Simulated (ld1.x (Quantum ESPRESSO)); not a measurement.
Logarithmic derivatives: nobelium, PAW

| Quantity | Value |
| --- | --- |
| Element | nobelium |
| Generator | ld1.x (Quantum ESPRESSO) 7.5 |
| Type | PAW |
| Functional | PBE |
| Relativity | fully relativistic |
| Frozen core | [Xe] 4f14 5d10 5f13 |
| Valence charge | 11 |
| Reference configuration | 6s2 6p6 6d1 7s2 7p0 |
| Partial waves | 6s (bound): rcut 1.80, rcutus 2.40 bohr; 7s (bound): rcut 1.80, rcutus 2.40 bohr; 6p (bound): rcut 2.40, rcutus 3.05 bohr; 7p (bound, empty): rcut 2.40, rcutus 3.05 bohr; 6d (bound): rcut 2.35, rcutus 3.15 bohr; 6d channel at 3.2 Ry: rcut 2.35, rcutus 3.15 bohr |
| Local potential | all-electron potential smoothed inside 2.40 bohr (lloc = -1) |
| Core correction | Bessel-smoothed model core, default radius (core density twice the valence density) |
| Augmentation charge | BESSEL, radius 1.40 bohr |

Open shells are filled in proportion to 2j + 1 (rel_dist='average').

The phase is arctan(r·u′/u) with u = r·R(r), unwrapped; energies in Ry, scanned from -7 to 5 Ry. A pole is an energy at which the radial function vanishes at the test radius. The pseudo phase is shifted by a multiple of π to meet the all-electron one at the reference energy, and phase errors are pseudo minus all-electron; the curves can meet again beyond the range given. Levels narrower than the energy grid can be missing from the lists of poles.

```json
{"channel": "s", "radius (bohr)": "3.38", "reference energy (Ry)": "-0.37", "poles, all-electron": "-5.01, 0.78", "poles, pseudo": "-5.01, 0.79", "unbroken range about the reference energy with phases within 0.05 rad": "below 2.9", "phase error 1 Ry above the reference energy (rad)": "+0.000"}
{"channel": "p1/2", "radius (bohr)": "3.38", "reference energy (Ry)": "-0.13", "poles, all-electron": "-3.13, 1.63", "poles, pseudo": "-3.13, 1.50", "unbroken range about the reference energy with phases within 0.05 rad": "below 2.2", "phase error 1 Ry above the reference energy (rad)": "-0.012"}
{"channel": "p3/2", "radius (bohr)": "3.38", "reference energy (Ry)": "-0.07", "poles, all-electron": "-1.82, 2.48", "poles, pseudo": "-1.81, 1.71", "unbroken range about the reference energy with phases within 0.05 rad": "-0.6 to 0.2", "phase error 1 Ry above the reference energy (rad)": "-0.187"}
{"channel": "d3/2", "radius (bohr)": "3.38", "reference energy (Ry)": "-0.13", "poles, all-electron": "0.32, 4.35", "poles, pseudo": "0.32, 4.31", "unbroken range about the reference energy with phases within 0.05 rad": "below 1.9", "phase error 1 Ry above the reference energy (rad)": "-0.005"}
{"channel": "d5/2", "radius (bohr)": "3.38", "reference energy (Ry)": "-0.09", "poles, all-electron": "0.46, 4.57", "poles, pseudo": "0.45, 4.51", "unbroken range about the reference energy with phases within 0.05 rad": "the whole range", "phase error 1 Ry above the reference energy (rad)": "-0.005"}
```

The ghost test of this file was not conclusive.

Phases in the p3/2 channel:

```csv
E (Ry),all-electron,pseudo
-7.00,1.455,1.456
-6.48,1.450,1.451
-5.96,1.444,1.446
-5.44,1.438,1.440
-4.92,1.430,1.433
-4.40,1.420,1.424
-3.88,1.408,1.413
-3.36,1.392,1.399
-2.84,1.368,1.378
-2.32,1.315,1.332
-1.80,-1.601,-1.593
-1.28,-1.799,-1.757
-0.76,-1.887,-1.993
-0.24,-2.052,-2.057
0.28,-2.628,-2.698
0.80,-4.050,-4.273
1.32,-4.484,-4.616
1.84,-4.625,-4.735
2.36,-4.699,-4.813
2.88,-4.754,-4.888
3.40,-4.806,-4.989
3.92,-4.871,-5.183
4.44,-4.987,-5.736
4.96,-5.342,-6.903
```

The calculation behind this took 5.8 s on one thread (processor not recorded).
